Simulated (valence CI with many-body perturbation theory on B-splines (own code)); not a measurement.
**Forbidden lines of At45+**

Level of theory: configuration interaction combined with many-body perturbation theory (CI+MBPT): four valence electrons over a frozen Dirac-Fock core [Kr], a basis of 7 s, 7 p, 8 d, 6 f, 4 g, 1 h functions for each j, with the one-electron correlation potential Σ1, the two-electron term Σ2, the three-electron term Σ3, Breit, model QED; selected CI, second order for the rest, scaled by the run's own slope (own B-spline code, finite nucleus).

The last digits are not significant, and no measured levels were compared; by estimate large intervals hold to a few tenths of a per cent, small ones and those within an open d or f shell to about a per cent. Excitations out of the core, of the other parity, are not computed and may begin above about 160 eV (a cautious bound); beyond it only levels of the ground parity were kept, without lifetimes.

Lines 1 to 50 of 111 in falling wavelength, among levels below 1292500 cm⁻¹, chosen from the decays that carry over 1 % of a level's rate. Wavelengths and rates use the calculated energies. S is in atomic units (e²a₀⁴ for E2 and M2, e²a₀⁶ for E3), for M1 in squared Bohr magnetons. Weak lines are less certain than strong ones. Lines between different terms over intervals too small for the method are left out, as are lines whose strength nearly cancels. The highest levels of a list are the least certain.

Levels are named by their leading jj configuration (3d3/2^4 stands for four electrons in 3d with j = 3/2), which in mixed levels can hold well under half, so a name can repeat and another be missing. Letters in brackets count levels of one name in rising energy.

| λ vac (Å) | Upper | Lower | Type | A (s⁻¹) | S (a.u.) |
| --- | --- | --- | --- | --- | --- |
| 8272 | (4d3/2^3 4d5/2) J=3 | (4d3/2^3 4d5/2) J=2 | M1 | 1.92e+01 | 2.83e+00 |
| 7111 | (4d3/2^2 4d5/2^2) J=6 | (4d3/2^2 4d5/2^2) J=5 | M1 | 1.90e+01 | 3.30e+00 |
| 4645 | (4d3/2^3 4d5/2) J=3 | (4d3/2^3 4d5/2) J=4 | M1 | 7.68e+01 | 2.00e+00 |
| 1710 | (4d3/2^3 4d5/2) J=2 | (4d3/2^3 4d5/2) J=1 | M1 | 2.68e+03 | 2.48e+00 |
| 1540 | (4d3/2^2 4d5/2^2) J=2 [d] | (4d3/2^2 4d5/2^2) J=2 [c] | M1 | 2.20e+03 | 1.49e+00 |
| 1368 | (4d3/2^2 4d5/2^2) J=2 [b] | (4d3/2^2 4d5/2^2) J=2 [a] | M1 | 1.83e+03 | 8.69e-01 |
| 888.8 | (4d3/2^2 4d5/2^2) J=2 [d] | (4d3/2^2 4d5/2^2) J=2 [b] | M1 | 1.34e+03 | 1.74e-01 |
| 794.4 | (4d3/2^2 4d5/2^2) J=4 [c] | (4d3/2^2 4d5/2^2) J=4 [a] | M1 | 3.20e+03 | 5.36e-01 |
| 744.8 | (4d3/2^2 4d5/2^2) J=2 [d] | (4d3/2^2 4d5/2^2) J=1 | M1 | 5.84e+02 | 4.47e-02 |
| 595.3 | (4d3/2^2 4d5/2^2) J=2 [d] | (4d3/2^2 4d5/2^2) J=3 [a] | M1 | 2.37e+03 | 9.28e-02 |
| 536.5 | (4d3/2 4d5/2^3) J=3 [a] | (4d3/2^2 4d5/2^2) J=4 [c] | M1 | 1.41e+04 | 5.67e-01 |
| 515.7 | (4d3/2 4d5/2^3) J=1 [b] | (4d3/2^2 4d5/2^2) J=0 [b] | M1 | 5.20e+04 | 7.93e-01 |
| 513.7 | (4d3/2 4d5/2^3) J=2 [a] | (4d3/2^2 4d5/2^2) J=2 [d] | M1 | 1.17e+04 | 2.95e-01 |
| 510.2 | (4d3/2^2 4d5/2^2) J=0 [b] | (4d3/2^2 4d5/2^2) J=1 | M1 | 4.04e+04 | 1.99e-01 |
| 493.5 | (4d3/2 4d5/2^3) J=3 [b] | (4d3/2^2 4d5/2^2) J=2 [d] | M1 | 1.83e+04 | 5.69e-01 |
| 444.0 | (4d5/2^4) J=4 | (4d3/2 4d5/2^3) J=3 [c] | M1 | 2.05e+04 | 5.98e-01 |
| 420.5 | (4d3/2^2 4d5/2^2) J=2 [a] | (4d3/2^3 4d5/2) J=3 | M1 | 1.23e+04 | 1.69e-01 |
| 400.9 | (4d3/2 4d5/2^3) J=3 [b] | (4d3/2^2 4d5/2^2) J=4 [c] | M1 | 7.33e+03 | 1.23e-01 |
| 400.2 | (4d3/2^2 4d5/2^2) J=2 [a] | (4d3/2^3 4d5/2) J=2 | M1 | 1.39e+05 | 1.65e+00 |
| 398.8 | (4d3/2^2 4d5/2^2) J=4 [a] | (4d3/2^3 4d5/2) J=3 | M1 | 5.33e+04 | 1.13e+00 |
| 396.6 | (4d3/2 4d5/2^3) J=3 [a] | (4d3/2^2 4d5/2^2) J=2 [b] | M1 | 1.71e+04 | 2.77e-01 |
| 391.5 | (4d3/2^2 4d5/2^2) J=3 [a] | (4d3/2^3 4d5/2) J=3 | M1 | 2.89e+05 | 4.50e+00 |
| 391.1 | (4d3/2 4d5/2^3) J=1 [b] | (4d3/2^2 4d5/2^2) J=2 [d] | M1 | 1.51e+05 | 1.01e+00 |
| 389.1 | (4d3/2 4d5/2^3) J=3 [a] | (4d3/2^2 4d5/2^2) J=4 [b] | M1 | 4.36e+04 | 6.67e-01 |
| 388.9 | (4d3/2 4d5/2^3) J=3 [c] | (4d3/2^2 4d5/2^2) J=2 [d] | M1 | 5.10e+04 | 7.79e-01 |
| 385.2 | (4d3/2 4d5/2^3) J=2 [a] | (4d3/2^2 4d5/2^2) J=2 [c] | M1 | 3.58e+04 | 3.80e-01 |
| 383.8 | (4d5/2^4) J=2 | (4d3/2 4d5/2^3) J=3 [c] | M1 | 7.43e+04 | 7.78e-01 |
| 373.8 | (4d3/2^2 4d5/2^2) J=3 [a] | (4d3/2^3 4d5/2) J=2 | M1 | 2.06e+05 | 2.79e+00 |
| 373.8 | (4d3/2 4d5/2^3) J=3 [b] | (4d3/2^2 4d5/2^2) J=2 [c] | M1 | 1.26e+04 | 1.70e-01 |
| 369.0 | (4d3/2 4d5/2^3) J=1 [a] | (4d3/2^2 4d5/2^2) J=2 [b] | M1 | 4.59e+04 | 2.57e-01 |
| 367.3 | (4d3/2^2 4d5/2^2) J=4 [a] | (4d3/2^3 4d5/2) J=4 | M1 | 4.50e+05 | 7.44e+00 |
| 366.1 | (4d3/2 4d5/2^3) J=2 [b] | (4d3/2^2 4d5/2^2) J=2 [d] | M1 | 2.76e+04 | 2.51e-01 |
| 365.7 | (4d3/2^3 4d5/2) J=1 | (4d3/2^4) J=0 | M1 | 4.97e+05 | 2.70e+00 |
| 357.5 | (4d5/2^4) J=4 | (4d3/2 4d5/2^3) J=3 [b] | M1 | 6.66e+04 | 1.02e+00 |
| 352.8 | (4d3/2 4d5/2^3) J=5 | (4d3/2^2 4d5/2^2) J=4 [b] | M1 | 2.15e+05 | 3.85e+00 |
| 349.4 | (4d3/2 4d5/2^3) J=4 [a] | (4d3/2^2 4d5/2^2) J=5 | M1 | 4.75e+04 | 6.76e-01 |
| 341.5 | (4d3/2 4d5/2^3) J=1 [a] | (4d3/2^2 4d5/2^2) J=1 | M1 | 2.76e+05 | 1.22e+00 |
| 339.4 | (4d3/2^2 4d5/2^2) J=5 | (4d3/2^3 4d5/2) J=4 | M1 | 2.49e+05 | 3.97e+00 |
| 332.0 | (4d3/2^2 4d5/2^2) J=1 | (4d3/2^3 4d5/2) J=2 | M1 | 4.76e+05 | 1.94e+00 |
| 331.8 | (4d3/2^2 4d5/2^2) J=3 [b] | (4d3/2^3 4d5/2) J=3 | M1 | 6.92e+04 | 6.56e-01 |
| 330.8 | (4d3/2 4d5/2^3) J=5 | (4d3/2^2 4d5/2^2) J=6 | M1 | 1.13e+05 | 1.66e+00 |
| 329.1 | (4d3/2 4d5/2^3) J=4 [a] | (4d3/2^2 4d5/2^2) J=3 [a] | M1 | 2.46e+05 | 2.93e+00 |
| 329.1 | (4d3/2 4d5/2^3) J=3 [c] | (4d3/2^2 4d5/2^2) J=4 [c] | M1 | 2.73e+05 | 2.53e+00 |
| 326.7 | (4d3/2^2 4d5/2^2) J=4 [b] | (4d3/2^3 4d5/2) J=3 | M1 | 9.93e+04 | 1.16e+00 |
| 326.2 | (4d3/2 4d5/2^3) J=6 | (4d3/2^2 4d5/2^2) J=6 | M1 | 2.24e+05 | 3.75e+00 |
| 325.5 | (4d3/2 4d5/2^3) J=2 [a] | (4d3/2^2 4d5/2^2) J=2 [b] | M1 | 2.40e+05 | 1.53e+00 |
| 325.1 | (4d3/2 4d5/2^3) J=3 [a] | (4d3/2^2 4d5/2^2) J=3 [a] | M1 | 4.08e+05 | 3.64e+00 |
| 325.1 | (4d3/2^2 4d5/2^2) J=0 [a] | (4d3/2^3 4d5/2) J=1 | M1 | 1.18e+06 | 1.51e+00 |
| 324.3 | (4d3/2^2 4d5/2^2) J=2 [a] | (4d3/2^3 4d5/2) J=1 | M1 | 7.04e+05 | 4.45e+00 |
| 324.2 | (4d3/2 4d5/2^3) J=4 [b] | (4d3/2^2 4d5/2^2) J=4 [c] | M1 | 1.74e+05 | 1.98e+00 |

The calculation behind this took 89 s (wall time) on one thread of Intel Xeon at 2.3 GHz. The host was shared with other jobs.
